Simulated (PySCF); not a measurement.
Borane carbonyl, H₃B–CO, triplet, at the geometry optimised at the base level (a higher spin typed on purpose: for a closed-shell molecule this is an excited state). Base run: PBE/6-31G*, frequencies (PySCF).

The PySCF input:
```python
from pyscf import gto, scf, dft
from pyscf.hessian import thermo

mol = gto.M(
    atom='''
B    -1.17398910   -0.09491628   -0.49990890
H    -1.99456250   -0.18235385    0.41413393
H    -1.96207061    0.82037058   -1.01172567
H    -1.08987737   -0.55216842   -1.64021851
O     1.19310730    0.30162424    0.47111751
C     0.22859960   -0.33737681    0.16140245
''',
    basis='6-31g*',
    spin=2,
    verbose=3,
)

mf = dft.UKS(mol)
mf.xc = 'pbe'
mf.kernel()
hess = mf.Hessian().kernel()
freq = thermo.harmonic_analysis(mf.mol, hess)
print('frequencies / cm-1', freq['freq_wavenumber'].round(1))
th = thermo.thermo(mf, freq['freq_au'], 298.15, 101325)
thermo.dump_thermo(mf.mol, th)
```

Variants of this job, named by their change:

```tsv
change	lowest frequency (cm⁻¹, imaginary negative)	highest frequency (cm⁻¹)	ZPE (kcal/mol)	G - E (kcal/mol)	S (cal/mol/K)	symmetry number
base	207	2429	18.95	2.57	66.6	1
grids.level = 1	172	2429	18.77	2.23	67.4	1
grids.level = 5	206	2429	18.94	2.56	66.6	1
basis, same geometry = STO-3G	-84	2604	21.09	5.01	63.9	1
pressure (Pa) = 100	207	2429	18.95	-1.53	80.3	1
geometry = optimised, then displaced by 0.05 Å	-79	2649	18.52	2.03	66.4	1
temperature (K) = 600	207	2429	18.95	-19.68	80.0	1
rotations projected out = off	25	2429	19.09	-0.69	83.5	1
temperature (K) = 100	207	2429	18.95	14.52	52.7	1
```

Harmonic values, unscaled, for an ideal gas; the base geometry was optimised at the base level, and rows that don't name a geometry use it. With rotations not projected out, leftover rotational modes are counted as vibrations on top of the rigid-rotor term, so that row's lowest frequency, higher S and lower G are artefacts. The STO-3G and displaced rows are not at a stationary point of their own level, so their imaginary frequencies don't mark a transition state; imaginary modes are left out of ZPE, S and G, so those rows' values are not those of a minimum.

Open shells are given as the SCF converged; they aren't shown to be the lowest states, and a large step between rows can be another state.
